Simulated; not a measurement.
Stretching the Si2–Cl1 bond in Cl2H2Si (SMILES Cl[SiH2]Cl) (multiplicity 1 held, fragments rigid). Energies count from the point at 2.052 Å.
Geometry at that point (charge 0, multiplicity 1):
```csv
atom,x (Å),y (Å),z (Å)
Cl,-1.6761,0.4337,-0.0037
Si,-0.0115,-0.7660,0.0237
Cl,1.6883,0.3828,-0.0216
H,-0.0165,-1.5412,1.2727
H,-0.0307,-1.6168,-1.1749
```

R- and RO- levels are restricted; in cc, def2 and unpolarised 6-31G sets they are followed outwards from rest.

Frozen-core correlation.

Run with an electronic-structure code (Gaussian basis) for Hartree–Fock, density functionals and correlated methods.

**Question.** One of these levels gives 482.5 kJ/mol for the energy at R = 6.567 Å. Which one is it?
A. R-CCSD(T)/cc-pV(T+d)Z
B. R-PBE/cc-pV(T+d)Z
C. R-HF/cc-pV(T+d)Z

**Answer.** B, R-PBE/cc-pV(T+d)Z. The others give 722.2 (R-HF/cc-pV(T+d)Z), 18.6 (R-CCSD(T)/cc-pV(T+d)Z). The R-CCSD(T) curve has turned over at this distance, where the triples correction on a closed-shell reference grows far too large: its low value is a failure of the method, not the bond's true energy.

Doubts at one or more of the structures used: a restricted determinant that unrestricted orbitals would lower (R-HF/cc-pV(T+d)Z, R-PBE/cc-pV(T+d)Z, R-CCSD(T)/cc-pV(T+d)Z); other coupled-cluster roots lie near (R-CCSD(T)/cc-pV(T+d)Z); T1 above 0.05 (R-CCSD(T)/cc-pV(T+d)Z).

The program is an electronic-structure code.
